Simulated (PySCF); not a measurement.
All runs: PySCF with density fitting, gas phase, non-relativistic, closed shells, each molecule at its own PBE0-D3(BJ)/def2-SVP geometry. Shieldings use GIAOs. Starting from B3LYP/pcSseg-1, one thing was changed at a time: the functional to BHandHLYP, the functional to mPW1PW91, the functional to wB97X-D, the functional to WP04.

Changes against B3LYP/pcSseg-1 in 4 molecules:

```
        molecule  changed to  HOMO energy (eV)  mean 13C shielding (ppm)  mean 15N shielding (ppm)  mean 1H shielding (ppm)
  N[SiH]1C=CC=C1   BHandHLYP             -1.07                      +3.3                      +3.5                    +0.02
  N[SiH]1C=CC=C1    mPW1PW91             -0.27                      +4.4                      +2.9                    -0.15
  N[SiH]1C=CC=C1     wB97X-D             -2.07                      +4.6                      +2.9                    -0.11
  N[SiH]1C=CC=C1        WP04             -1.28                      -4.7                     -10.6                    +0.39
 C=C(C)[SiH2]C#N   BHandHLYP             -1.18                      +3.3                      -4.1                    +0.08
 C=C(C)[SiH2]C#N    mPW1PW91             -0.26                      +4.1                      +2.0                    -0.13
 C=C(C)[SiH2]C#N     wB97X-D             -2.08                      +4.7                      +3.7                    -0.04
 C=C(C)[SiH2]C#N        WP04             -1.27                      -5.5                      +4.7                    +0.43
N#CC1([SiH3])CC1   BHandHLYP             -1.35                      +5.3                      -2.0                    +0.09
N#CC1([SiH3])CC1    mPW1PW91             -0.27                      +4.1                      +2.7                    -0.12
N#CC1([SiH3])CC1     wB97X-D             -2.10                      +4.9                      +4.0                    -0.05
N#CC1([SiH3])CC1        WP04             -1.33                      -7.3                      -0.8                    +0.37
 C#C/C=N\[SiH2]C   BHandHLYP             -1.65                      +4.0                      -3.1                    +0.11
 C#C/C=N\[SiH2]C    mPW1PW91             -0.30                      +3.6                      +6.2                    -0.10
 C#C/C=N\[SiH2]C     wB97X-D             -2.18                      +4.2                      +7.8                     0.00
 C#C/C=N\[SiH2]C        WP04             -1.34                      -4.3                      +5.5                    +0.43
```

For `N#CC1C[SiH2]C1` the B3LYP/pcSseg-1 run gave HOMO energy -8.50 eV, mean 13C shielding 131.9 ppm, mean 15N shielding -39.7 ppm, mean 1H shielding 28.78 ppm. The changed runs lost their labels:

```csv
run,HOMO energy (eV),mean 13C shielding (ppm),mean 15N shielding (ppm),mean 1H shielding (ppm)
A,-10.61,138.1,-35.6,28.81
B,-8.77,136.8,-36.9,28.69
C,-9.85,124.2,-39.1,29.15
D,-9.89,137.2,-42.7,28.93
```

Question: Which run belongs to which change?

Answer: A: wB97X-D; B: mPW1PW91; C: WP04; D: BHandHLYP.

```csv
run,"change of HOMO energy (eV), here / mean of the others","change of mean 13C shielding (ppm), here / mean of the others","change of mean 15N shielding (ppm), here / mean of the others","change of mean 1H shielding (ppm), here / mean of the others",next best match
A,-2.11 / -2.11,+6.2 / +4.6,+4.1 / +4.6,+0.03 / -0.05,BHandHLYP
B,-0.27 / -0.27,+4.9 / +4.0,+2.8 / +3.5,-0.09 / -0.12,BHandHLYP
C,-1.35 / -1.31,-7.7 / -5.4,+0.6 / -0.3,+0.37 / +0.40,BHandHLYP
D,-1.39 / -1.31,+5.3 / +4.0,-3.0 / -1.4,+0.15 / +0.08,wB97X-D
```

Each run is given to the change whose mean effect on the other molecules lies nearest, every quantity measured in units of its scatter between molecules.

Question: Would one quantity have been enough? Give each run to the change with the nearest mean effect on that quantity alone.

Answer: mean 15N shielding: 4 of 4 runs rightly; HOMO energy: 3 of 4 runs rightly; mean 1H shielding: 3 of 4 runs rightly; mean 13C shielding: 2 of 4 runs rightly.

Only sets that this rule tells apart clearly are shown.

Wall time of the runs with 13 atoms in the input: BHandHLYP/pcSseg-1 NMR shielding (5 runs), 10 to 12 s each; WP04/pcSseg-1 NMR shielding (5 runs), 11 to 13 s each; mPW1PW91/pcSseg-1 NMR shielding (5 runs), 9.8 to 13 s each; wB97X-D/pcSseg-1 NMR shielding (5 runs), 14 to 17 s each; B3LYP/pcSseg-1 NMR shielding (5 runs), 11 to 22 s each. They ran on one thread of various Arm Neoverse processors. Each time covers all that its run computed. The hosts were shared, so the times are rough.
